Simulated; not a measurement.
Reactions of H6NOSbSi, SMILES `[OH][SbH][NH][SiH3]`.

Program: an electronic-structure code. Geometries: PBE0-D4/def2-TZVP. ΔE: electronic, gas phase. CCSD(T)/CBS adds triple-zeta CCSD(T) − MP2 to the extrapolated MP2 energy (def2 sets, frozen cores). This one scheme is used for every species. DFT in def2-TZVPP. def2 core potentials past Kr. For Br, Mg, Sb, Sn outer-core shells are correlated without core-valence functions, which leaves a few kJ/mol of doubt a bond. Scalar relativity is left out up to krypton. Each species was taken in one conformer, which may not be the lowest.

| reaction | HF/CBS(def2) (kJ/mol) | PBE-D4 (kJ/mol) | CCSD/CBS(def2) (kJ/mol) | CCSD(T)/CBS(def2) (kJ/mol) |
| --- | --- | --- | --- | --- |
| `[OH][SbH][NH][SiH3]` + `CO[SiH2]C` → `CO[SiH2]C[SiH3]` + `[NH2][SbH][OH]` | 64 | 49 | 57 | 57 |
| `[OH][SbH][NH][SiH3]` + `[OH][Mg][F]` → `[F][Mg][O][SiH3]` + `[NH2][SbH][OH]` | -76 | -52 | -61 | -59 |
| `[OH][SbH][NH][SiH3]` + `O[SiH3]` → `O[SiH2][SiH3]` + `[NH2][SbH][OH]` | 82 | 45 | 70 | 69 |
| `[OH][SbH][NH][SiH3]` + `O[SiH](F)[SiH3]` → `[OH][SbH][SiH3]` + `O[SiH](F)N[SiH3]` | -113 | -91 | -104 | -101 |
| `[OH][SbH][NH][SiH3]` + `NCO[SiH3]` → `[SiH3][NH][SbH2]` + `NC(O)O[SiH3]` | 50 | 60 | 62 | 64 |
| `[OH][SbH][NH][SiH3]` + `C#CS` → `C#CS[SiH3]` + `[NH2][SbH][OH]` | 9 | -7 | 4 | 3 |
| `[OH][SbH][NH][SiH3]` + `OC([SiH3])Br` → `[OH][SbH][Br]` + `OC([SiH3])N[SiH3]` | -81 | -70 | -68 | -64 |
| `[OH][SbH][NH][SiH3]` + `CC[SiH2]O` → `C[CH2][SbH][OH]` + `O[SiH2]N[SiH3]` | -47 | -36 | -46 | -44 |
| `[OH][SbH][NH][SiH3]` + `[Cl][SnH]([Cl])[Cl]` → `[SiH3][Sn]([Cl])([Cl])[Cl]` + `[NH2][SbH][OH]` | 30 | -1 | 17 | 16 |
| `[OH][SbH][NH][SiH3]` + `OC(O)(O)O` → `OC(O)(O)O[SiH3]` + `[NH2][SbH][OH]` | -27 | -15 | -19 | -18 |

Largest T1 diagnostic: 0.014, for `[NH2][SbH][OH]`.

Wall times of runs on species here (4 to 15 atoms): PBE-D4/def2-TZVPP single point (26 runs), 0.65 to 4 s each on 2 to 4 threads, plus one NVIDIA H100 GPU for one of the runs; CCSD(T)/def2-TZVPP single point (26 runs), 2.4 s to 16 min each on 2 to 4 threads, plus one NVIDIA H100 GPU for 2 of the runs. They ran on various AMD EPYC, Arm Neoverse and Intel Xeon processors (where recorded). Some hosts and some GPUs were shared, and the program was a development build.
